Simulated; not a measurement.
One group Y is varied and pulled off as a radical: football cage [(HSn)11(YSn)O14(OH)6]2+, five-coordinate site. Gas-phase values, no solvent. Each species was relaxed from one start; no search for lower structures was made at this level. In the def2 sets, heavy atoms carry core potentials. Strings in code marks are SMILES.

Calculation: PBE-D3(BJ)/def2-SVP.

```json
[
 {"species": "group removed as a radical", "vertical electron affinity (Delta-SCF) (eV)": "–", "HOMO–LUMO gap (eV)": "–", "LUMO (eV)": "–"},
 {"species": "Y = methyl (football cage [(HSn)11(methylSn)O14(OH)6]2+, five-coordinate site)", "vertical electron affinity (Delta-SCF) (eV)": "6.77", "HOMO–LUMO gap (eV)": "3.81", "LUMO (eV)": "-8.23"},
 {"species": "Y = isopropyl (football cage [(HSn)11(isopropylSn)O14(OH)6]2+, five-coordinate site)", "vertical electron affinity (Delta-SCF) (eV)": "6.71", "HOMO–LUMO gap (eV)": "3.44", "LUMO (eV)": "-8.15"},
 {"species": "Y = n-butyl (football cage [(HSn)11(n-butylSn)O14(OH)6]2+, five-coordinate site)", "vertical electron affinity (Delta-SCF) (eV)": "6.71", "HOMO–LUMO gap (eV)": "3.45", "LUMO (eV)": "-8.15"},
 {"species": "Y = tert-butyl (football cage [(HSn)11(tert-butylSn)O14(OH)6]2+, five-coordinate site)", "vertical electron affinity (Delta-SCF) (eV)": "6.69", "HOMO–LUMO gap (eV)": "3.26", "LUMO (eV)": "-8.12"},
 {"species": "Y = vinyl (football cage [(HSn)11(vinylSn)O14(OH)6]2+, five-coordinate site)", "vertical electron affinity (Delta-SCF) (eV)": "6.76", "HOMO–LUMO gap (eV)": "3.72", "LUMO (eV)": "-8.22"},
 {"species": "Y = allyl", "vertical electron affinity (Delta-SCF) (eV)": "6.75", "HOMO–LUMO gap (eV)": "2.63", "LUMO (eV)": "-8.19"},
 {"species": "Y = benzyl (football cage [(HSn)11(benzylSn)O14(OH)6]2+, five-coordinate site)", "vertical electron affinity (Delta-SCF) (eV)": "6.72", "HOMO–LUMO gap (eV)": "2.61", "LUMO (eV)": "-8.15"},
 {"species": "Y = trifluoromethyl (football cage [(HSn)11(trifluoromethylSn)O14(OH)6]2+, five-coordinate site)", "vertical electron affinity (Delta-SCF) (eV)": "6.95", "HOMO–LUMO gap (eV)": "3.72", "LUMO (eV)": "-8.41"}
]
```
